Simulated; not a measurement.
Reaction (ligand exchange at the Si–O bond): `BO[SiH]([SiH3])Cl` + `C=N` → `C=N[SiH]([SiH3])Cl` + `BO`

Calculated with an electronic-structure code (gas phase, PBE0-D4/def2-TZVP geometries, no zero-point term in ΔE). CBS: MP2 limit from def2 TZ/QZ plus the TZ coupled-cluster correction, frozen cores. This one scheme is used for every species. Each species was taken in one conformer, which may not be the lowest.

| level | ΔE (kJ/mol) |
| --- | --- |
| SCS-MP2/def2-TZVPP | 38.9 |
| SCS-MP2/def2-QZVPP | 38.7 |

(1) What does CCSD(T)/CBS give? (An estimate is asked.)

Largest T1 diagnostic among the species: 0.014.

Answers

(1) The program gave: +37.7 kJ/mol. The listed levels differ from it by 1.2, 1.0 kJ/mol.

In def2-TZVPP, CCSD(T) changes the Hartree–Fock value by −10.9 kJ/mol (the triples alone add −2.7 kJ/mol) and MP2 changes it by −14.9 kJ/mol. From PBE to PBE0 (25 % exact exchange), in def2-TZVPP and without D4, ΔE moves by +4.7 kJ/mol.

CCSD(T)/CBS has its own doubt, a few kJ/mol and more with outer-core shells, so smaller differences from it don't rank the levels.

Wall-clock times of runs on species here (5 to 11 atoms): PBE0-D4/def2-TZVPP single point (4 runs), 0.65 to 4.2 s each; CCSD(T)/def2-TZVPP single point (4 runs), 2.5 s to 3.3 min each. They ran on 2 to 4 threads of Arm Neoverse V1 (where recorded). Some hosts were shared, so the times are rough. The program was a development build.
